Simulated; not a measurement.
Correlation energies from several functionals, in hartree. Species: Hs2+ [Rn] 5f14 6d5 7s1; Lu2+ [Xe] 4f14 6s1; Cm3+ [Rn] 5f7; Re [Xe] 4f14 5d5 6s2. Calculated with a radial shooting solver on a logarithmic mesh with Libxc functionals: non-relativistic Kohn-Sham, PBE, spin-polarised, spherical densities, point nucleus. Every spin shell is full or empty, so the densities are truly spherical. Functionals are evaluated on that one density, not self-consistently.

functional     Hs2+     Lu2+     Cm3+       Re
PW92        -11.560  -7.1392  -10.023  -7.6678
VWN5        -11.605  -7.1693  -10.062  -7.7000
PZ          -11.570  -7.1428  -10.026  -7.6677
PBE         -6.9925  -4.1400  -5.9755  -4.4751
PBEsol      -7.7721  -4.6470  -6.6640  -5.0207
PW91        -7.4766  -4.4515  -6.4023  -4.8066
OP (B88)    -5.8077  -3.6535  -5.0635  -3.8993
revTPSS     -7.0273  -4.1739  -6.0155  -4.5136
B95         -8.7544  -5.1481  -7.4833  -5.5422

Cost: 4 timed runs behind this took 0.42 to 0.53 s of wall time each, on one thread (processor not recorded).
